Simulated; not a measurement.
Relaxation of [hydrogen telluride]+ (intended: bonds Te1–H2, Te1–H3; bond Te1-H3 stretched by 1.4 A). Method: Hartree-Fock/def2-TZVP with def2 ECPs, unrestricted.

Input:
```yaml
crystal:
  periodic: [false, false, false]
  atoms:
    - { symbol: Te, position_ang: [-0.3263, 1.1243, 0.0] }
    - { symbol: H, position_ang: [-1.4637, -0.0628, 0.0] }
    - { symbol: H, position_ang: [1.79, -1.0616, 0.0] }
basis:
  gaussian: { orbitals: def2-TZVP }
hamiltonian:
  xc: hf
total_charge: 1
magnetization:
  spin_polarized: true
  initial_magnetization: 1
relax:
  f_tol: 0.004
  max_steps: 150
  escape_saddle: false
```

Output:

```
[...]
integrals: 0.01 GiB planned
626 factors; integrals over basis functions are off by at most 3.8e-4 eV
mean field: 0.12 GiB planned
mean field evaluation 1: about -7283.0219 eV, gradient 1.1e1 eV
mean field evaluation 2: about -7283.0218 eV, gradient 1.1e1 eV
mean field evaluation 4: about -7284.7033 eV, gradient 2.3e0 eV
mean field evaluation 8: about -7284.6571 eV, gradient 1.8e-1 eV
mean field evaluation 16: about -7286.9019 eV, gradient 3.0e-5 eV
mean field evaluation 32: about -7286.1714 eV, gradient 4.7e-1 eV
mean field evaluation 64: about -7286.3950 eV, gradient 1.1e0 eV
mean field -7286.90188865 eV, -267.7887051683 hartree, gradient 3.2e-5 eV, S^2 1.702305; 6 other end points of the search recorded, 0 dependent functions left out
the calculation of the forces begins
reference -7286.90188865 eV, -267.7887051683 hartree; 13, 12 occupied and 49, 50 virtual orbitals, 626 factors
relax step   1: F+E_penalty+E_count = -7286.90188865 eV  Δ(F+E_penalty+E_count) = +0.000e0 eV  max|allowed force component| = 2.443e-1 eV/Å  Δτ_max = 0.0000 Å  (220 SCF iters, accepted)
these checks for a lower state are left out or cut short: starts, cluster_reference, orbital_swaps, neighbouring_geometries, increment
integrals: 0.01 GiB planned
626 factors; integrals over basis functions are off by at most 4.0e-4 eV
mean field: 0.12 GiB planned
mean field evaluation 96: about -7286.4710 eV, gradient 2.4e-5 eV
mean field -7286.92881550 eV, -267.7896947119 hartree, gradient 2.0e-5 eV, S^2 1.680353; 1 other end points of the search recorded, 0 dependent functions left out
the calculation of the forces begins
reference -7286.92881550 eV, -267.7896947119 hartree; 13, 12 occupied and 49, 50 virtual orbitals, 626 factors
relax step   2: F+E_penalty+E_count = -7286.92881550 eV  Δ(F+E_penalty+E_count) = -2.693e-2 eV  max|allowed force component| = 2.589e-1 eV/Å  Δτ_max = 0.0565 Å  (64 SCF iters, accepted)
these checks for a lower state are left out or cut short: starts, cluster_reference, orbital_swaps, neighbouring_geometries, increment
integrals: 0.01 GiB planned
626 factors; integrals over basis functions are off by at most 4.1e-4 eV
mean field: 0.12 GiB planned
mean field -7286.97385258 eV, -267.7913497940 hartree, gradient 3.0e-5 eV, S^2 1.642216; 1 other end points of the search recorded, 0 dependent functions left out
the calculation of the forces begins
reference -7286.97385258 eV, -267.7913497940 hartree; 13, 12 occupied and 49, 50 virtual orbitals, 626 factors
relax step   3: F+E_penalty+E_count = -7286.97385258 eV  Δ(F+E_penalty+E_count) = -4.504e-2 eV  max|allowed force component| = 2.953e-1 eV/Å  Δτ_max = 0.0716 Å  (68 SCF iters, accepted)
these checks for a lower state are left out or cut short: starts, cluster_reference, orbital_swaps, neighbouring_geometries, increment
integrals: 0.01 GiB planned
626 factors; integrals over basis functions are off by at most 6.2e-4 eV
mean field: 0.12 GiB planned
mean field -7287.20781038 eV, -267.7999475847 hartree, gradient 2.8e-5 eV, S^2 1.434699; 1 other end points of the search recorded, 0 dependent functions left out
the calculation of the forces begins
reference -7287.20781038 eV, -267.7999475847 hartree; 13, 12 occupied and 49, 50 virtual orbitals, 626 factors
relax step   4: F+E_penalty+E_count = -7287.20781038 eV  Δ(F+E_penalty+E_count) = -2.340e-1 eV  max|allowed force component| = 7.821e-1 eV/Å  Δτ_max = 0.1950 Å  (71 SCF iters, accepted)
these checks for a lower state are left out or cut short: starts, cluster_reference, orbital_swaps, neighbouring_geometries, increment
integrals: 0.01 GiB planned
626 factors; integrals over basis functions are off by at most 9.5e-4 eV
mean field: 0.12 GiB planned
mean field evaluation 128: about -7287.8148 eV, gradient 2.5e-2 eV
mean field -7287.81481762 eV, -267.8222546893 hartree, gradient 2.0e-5 eV, S^2 0.931454; 1 other end points of the search recorded, 0 dependent functions left out
the calculation of the forces begins
reference -7287.81481762 eV, -267.8222546893 hartree; 13, 12 occupied and 49, 50 virtual orbitals, 626 factors
relax step   5: F+E_penalty+E_count = -7287.81481762 eV  Δ(F+E_penalty+E_count) = -6.070e-1 eV  max|allowed force component| = 2.037e0 eV/Å  Δτ_max = 0.1957 Å  (60 SCF iters, accepted)
these checks for a lower state are left out or cut short: starts, cluster_reference, orbital_swaps, neighbouring_geometries, increment
integrals: 0.01 GiB planned
628 factors; integrals over basis functions are off by at most 1.3e-3 eV
mean field: 0.12 GiB planned
mean field -7288.65528261 eV, -267.8531412079 hartree, gradient 1.9e-5 eV, S^2 0.766011; 0 other end points of the search recorded, 0 dependent functions left out
the calculation of the forces begins
reference -7288.65528261 eV, -267.8531412079 hartree; 13, 12 occupied and 49, 50 virtual orbitals, 628 factors
relax step   6: F+E_penalty+E_count = -7288.65528261 eV  Δ(F+E_penalty+E_count) = -8.405e-1 eV  max|allowed force component| = 1.219e0 eV/Å  Δτ_max = 0.1949 Å  (40 SCF iters, accepted)
these checks for a lower state are left out or cut short: starts, cluster_reference, orbital_swaps, neighbouring_geometries, increment
integrals: 0.01 GiB planned
628 factors; integrals over basis functions are off by at most 5.5e-4 eV
mean field: 0.12 GiB planned
mean field -7288.73128534 eV, -267.8559342568 hartree, gradient 1.5e-5 eV, S^2 0.764728; 0 other end points of the search recorded, 0 dependent functions left out
the calculation of the forces begins
reference -7288.73128534 eV, -267.8559342568 hartree; 13, 12 occupied and 49, 50 virtual orbitals, 628 factors
relax step   7: F+E_penalty+E_count = -7288.73128534 eV  Δ(F+E_penalty+E_count) = -7.600e-2 eV  max|allowed force component| = 1.244e0 eV/Å  Δτ_max = 0.1949 Å  (36 SCF iters, accepted)
these checks for a lower state are left out or cut short: starts, cluster_reference, orbital_swaps, neighbouring_geometries, increment
integrals: 0.01 GiB planned
628 factors; integrals over basis functions are off by at most 6.7e-4 eV
mean field: 0.12 GiB planned
mean field -7288.78622347 eV, -267.8579531959 hartree, gradient 2.1e-5 eV, S^2 0.765020; 0 other end points of the search recorded, 0 dependent functions left out
the calculation of the forces begins
reference -7288.78622347 eV, -267.8579531959 hartree; 13, 12 occupied and 49, 50 virtual orbitals, 628 factors
relax step   8: F+E_penalty+E_count = -7288.78622347 eV  Δ(F+E_penalty+E_count) = -5.494e-2 eV  max|allowed force component| = 5.716e-2 eV/Å  Δτ_max = 0.0622 Å  (31 SCF iters, accepted)
these checks for a lower state are left out or cut short: starts, cluster_reference, orbital_swaps, neighbouring_geometries, increment
integrals: 0.01 GiB planned
628 factors; integrals over basis functions are off by at most 6.8e-4 eV
mean field: 0.12 GiB planned
mean field evaluation 160: about -7288.7872 eV, gradient 2.4e-4 eV
mean field -7288.78695007 eV, -267.8579798978 hartree, gradient 1.3e-5 eV, S^2 0.765038; 0 other end points of the search recorded, 0 dependent functions left out
the calculation of the forces begins
reference -7288.78695007 eV, -267.8579798978 hartree; 13, 12 occupied and 49, 50 virtual orbitals, 628 factors
relax step   9: F+E_penalty+E_count = -7288.78695007 eV  Δ(F+E_penalty+E_count) = -7.266e-4 eV  max|allowed force component| = 9.024e-3 eV/Å  Δτ_max = 0.0128 Å  (29 SCF iters, accepted)
these checks for a lower state are left out or cut short: starts, cluster_reference, orbital_swaps, neighbouring_geometries, increment
integrals: 0.01 GiB planned
628 factors; integrals over basis functions are off by at most 6.8e-4 eV
mean field: 0.12 GiB planned
mean field -7288.78696533 eV, -267.8579804585 hartree, gradient 2.0e-5 eV, S^2 0.765032; 0 other end points of the search recorded, 0 dependent functions left out
the calculation of the forces begins
reference -7288.78696533 eV, -267.8579804585 hartree; 13, 12 occupied and 49, 50 virtual orbitals, 628 factors
relax step  10: F+E_penalty+E_count = -7288.78696533 eV  Δ(F+E_penalty+E_count) = -1.526e-5 eV  max|allowed force component| = 1.056e-4 eV/Å  Δτ_max = 0.0016 Å  (28 SCF iters, accepted)
integrals: 0.01 GiB planned
628 factors; integrals over basis functions are off by at most 6.8e-4 eV
mean field: 0.12 GiB planned
mean field -7288.78696533 eV, -267.8579804585 hartree, gradient 2.0e-5 eV, S^2 0.765032; 1 other end points of the search recorded, 0 dependent functions left out
the calculation of the forces begins
reference -7288.78696533 eV, -267.8579804585 hartree; 13, 12 occupied and 49, 50 virtual orbitals, 628 factors
Total energy: -7288.78696533 eV, -267.8579804585 hartree
Atom 0 at     0.133806     0.747063     0.000000 Å, force     0.000024    -0.000106    -0.000000 eV/Å
Atom 1 at    -1.240432    -0.163398     0.000000 Å, force     0.000027     0.000025     0.000000 eV/Å
Atom 2 at     1.106625    -0.583765    -0.000000 Å, force    -0.000051     0.000080     0.000000 eV/Å
Dipole moment:    -0.033487    -0.186970     0.000000 e Å
```

Vibrations at the relaxed geometry, end of the output:

```
reference -7288.78695620 eV, -267.8579801232 hartree; 13, 12 occupied and 49, 50 virtual orbitals, 632 factors
these checks for a lower state are left out or cut short: stability, starts, cluster_reference, orbital_swaps, neighbouring_geometries, increment
integrals: 0.01 GiB planned
632 factors; integrals over basis functions are off by at most 3.4e-4 eV
mean field: 0.12 GiB planned
mean field -7288.78695608 eV, -267.8579801188 hartree, gradient 2.8e-6 eV, S^2 0.765043; 0 other end points of the search recorded, 0 dependent functions left out
the calculation of the forces begins
reference -7288.78695608 eV, -267.8579801188 hartree; 13, 12 occupied and 49, 50 virtual orbitals, 632 factors
Total energy: -7288.78696687 eV, -267.8579805150 hartree
Atom 0 at     0.133806     0.747063     0.000000 Å, force    -0.000018    -0.000100     0.000000 eV/Å
Atom 1 at    -1.240432    -0.163398     0.000000 Å, force     0.000053     0.000042     0.000000 eV/Å
Atom 2 at     1.106626    -0.583765     0.000000 Å, force    -0.000035     0.000058    -0.000000 eV/Å
Dipole moment:    -0.033487    -0.186969    -0.000000 e Å
Vibrations: 976.84 2267.37 2268.67 cm⁻¹, zero-point energy 0.341755 eV
```

Outcome: the intended bonds are there; minimum. Spin–orbit coupling is left out, which matters for heavy atoms. <S²> = 0.77. Bonds are judged by distance (1.2 times the sum of covalent radii, 1.32 for bridging hydrogen, 1.5 where pieces are held stiffly; atoms across a flat four-ring of two O, N, S or halogen bridges, and doubly bridged s-block atoms, are not joined).
